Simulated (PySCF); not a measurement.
**Computed properties of C₃H₇ClSi, SMILES Cl/C=C/[SiH2]C**

C3H7ClSi, SMILES C[SiH2]/C=C/Cl. Geometry: ωB97X-D3(BJ)/def2-SVP. The structure was generated by enumeration; whether it is a known compound was not checked. The values are those of a single conformer. All values are computed for the isolated molecule unless a solvent is named; none is compared with measurement here.

**Structure.** All 30 harmonic modes at ωB97X-D3(BJ)/def2-SVP (PySCF) are real, so it is a minimum. With heavy atoms numbered as in [CH3:1][SiH2:2]/[CH:3]=[CH:4]/[Cl:5], the shortest bond between them is C3–C4 at 1.334 Å and the longest C1–Si2 at 1.879 Å.

**Vibrations.** The strongest infrared lines (harmonic, unscaled, degenerate partners summed) lie at 923 cm⁻¹ (256 km/mol, H 76 %, Si 13 %, C 10 %), 1696 cm⁻¹ (168 km/mol, C 95 %), 2240 cm⁻¹ (147 km/mol, H 96 %). The softest mode is at 71 cm⁻¹ and the zero-point energy is 55.3 kcal/mol.

**Electronic structure.** B3LYP/def2-TZVP (PySCF) places the frontier levels at -7.28 and -0.89 eV, a gap of 6.39 eV, and gives a dipole moment of 1.43 D and a mean polarisability of 78.0 bohr³. PBE/def2-TZVP (PySCF) at the same geometry gives -6.37 and -1.64 eV, so its gap is 1.66 eV narrower. An orbital gap is neither the optical nor the fundamental gap.

**Excitations.** TDA-B3LYP/def2-SVPD (PySCF) has S1 at 6.40 eV (194 nm, f = 0.475, bright); the most intense of the 10 singlets computed lies at 6.40 eV (f = 0.47). T1 (TDA) is at 4.03 eV, 2.37 eV under S1. TDA-PBE/def2-SVPD (PySCF) puts S1 at 5.88 eV. No vertical singlet excitation falls in the visible range (under 3.1 eV).

**NMR.** GIAO shifts at B3LYP/pcSseg-1 (PySCF) (non-relativistic, atoms alike by connectivity averaged): ¹³C from -2.7 to 150.6 ppm against TMS; ¹H from 0.6 to 6.7 ppm against TMS; ²⁹Si at -40.5 ppm against TMS. Without spin–orbit terms, shifts of atoms bonded to Cl or Br come out too high.
